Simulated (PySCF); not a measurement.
These are PBE-D3(BJ)/def2-TZVP // B3LYP-D3(BJ)/def2-TZVP run with PySCF 2.14.0 values and carry that method's errors. Gas-phase values, no solvent. One relaxed conformer stands for a flexible species; it need not be the lowest. 

Reference species (SMILES): `C(C#C)N` (neutral, multiplicity 1).

```json
{
 "LUMO": "-0.28 eV",
 "HOMO": "-5.79 eV"
}
```

Changed species: `C#CNC`.

### Question
What does the change do to the LUMO and HOMO?

### Answer
the LUMO increases by 0.23 eV, to -0.05 eV; the HOMO rises by 0.78 eV, to -5.01 eV.
